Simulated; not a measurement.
Results of a calculation; reference values are marked as such.
Isoelectronic series with 54 electrons, all held in the configuration [Kr] 4d10 4f8, which need not be the ground one along the series. Level of theory: scalar-relativistic Kohn-Sham, SCAN, spin-polarised, spherical densities, finite nucleus; open shells are filled with parallel spins first (spin-orbit coupling, left out, can overturn this in heavy ions); meta-GGA in the generalised Kohn-Sham scheme; Fermi nuclear charge, rms radius of each element as measured or else 0.836 A^(1/3) + 0.57 fm (a radial shooting solver on a logarithmic mesh with Libxc functionals). Total energies (hartree) and mean radii <r> (bohr):

| ion | E (hartree) | 4f down | 4f up |
|---|---|---|---|
| W20+ | -15985.9646 | 0.4940 | 0.4902 |
| Re21+ | -16514.7890 | 0.4784 | 0.4749 |
| Os22+ | -17053.8266 | 0.4640 | 0.4607 |
| Ir23+ | -17603.2621 | 0.4505 | 0.4474 |
| Pt24+ | -18163.1168 | 0.4379 | 0.4350 |
| Au25+ | -18733.5476 | 0.4261 | 0.4234 |
| Hg26+ | -19314.6276 | 0.4150 | 0.4124 |
| Tl27+ | -19906.5201 | 0.4045 | 0.4021 |
| Pb28+ | -20509.3012 | 0.3945 | 0.3923 |
| Bi29+ | -21123.1264 | 0.3851 | 0.3830 |
| Po30+ | -21748.0741 | 0.3762 | 0.3742 |
| At31+ | -22384.4626 | 0.3677 | 0.3658 |
| Rn32+ | -23031.8799 | 0.3597 | 0.3579 |
| Fr33+ | -23691.2296 | 0.3520 | 0.3502 |
| Ra34+ | -24362.2637 | 0.3446 | 0.3430 |
| Ac35+ | -25045.4515 | 0.3376 | 0.3360 |
| Th36+ | -25740.1521 | 0.3309 | 0.3294 |
| Pa37+ | -26447.8250 | 0.3244 | 0.3230 |
| U38+ | -27166.9398 | 0.3182 | 0.3169 |

Run times: 19 timed runs behind this took 0.19 to 0.21 s of wall time each (median 0.19 s), on one thread (processor not recorded).
